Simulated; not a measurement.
All-electron atom: Ac in [Rn] 6d1 7s2. All-electron calculation, scalar-relativistic Kohn-Sham, PBE, spin-polarised, spherical densities, finite nucleus; open shells are filled with parallel spins first (spin-orbit coupling, left out, can overturn this in heavy ions); Fermi nuclear charge, rms radius 5.6697 fm. Program: a radial shooting solver on a logarithmic mesh with Libxc functionals. Some entries of the table are withheld. Estimate them.

orbital  occ.  eigenvalue (eV)  r(max) (bohr)
1s down     1        -106989.5       0.008618
1s up       1        -106989.5       0.008618
2s up       1        -19753.60        0.05080
2s down     1        -19753.59        0.05080
2p up       3        -16598.65        0.04303
2p down     3        -16598.64        0.04303
3s up       1        -4926.227         0.1435
3s down     1        -4926.224         0.1435
3p up       3        -4042.131         0.1455
3p down     3        -4042.127         0.1455
3d up       5        -3233.176         0.1188
3d down     5        -3233.169         0.1188
4s up       1        -1223.963         0.3204
4s down     1        -1223.955         0.3204
4p up       3        -934.6266         0.3409
4p down     3        -934.6192         0.3409
4d up       5        -629.2790         0.3445
4d down     5        -629.2700         0.3445
4f up       7        -300.7806         0.3020
4f down     7        -300.7705         0.3020
5s up       1        -262.4426         0.6742
5s down     1        -262.4111         0.6742
5p up       3        -175.1413         0.7486
5p down     3        -175.1125         0.7486
5d up       5         -80.1278         0.8567
5d down     5         -80.1029         0.8568
6s up       1              (1)          1.464
6s down     1              (2)          1.462
6p up       3         -20.2439          1.752
6p down     3         -19.9472          1.747
7s up       1          -4.1077          3.745
7s down     1          -3.7195          3.775
6d up       1              (3)          2.654
6d down     0              (4)          2.649

Answer. 
(1) 6s up eigenvalue (eV): -40.5692
(2) 6s down eigenvalue (eV): -40.4212
(3) 6d up eigenvalue (eV): -2.4456
(4) 6d down eigenvalue (eV): -2.0101

The run behind this took 0.29 s of wall time on one thread (processor not recorded).
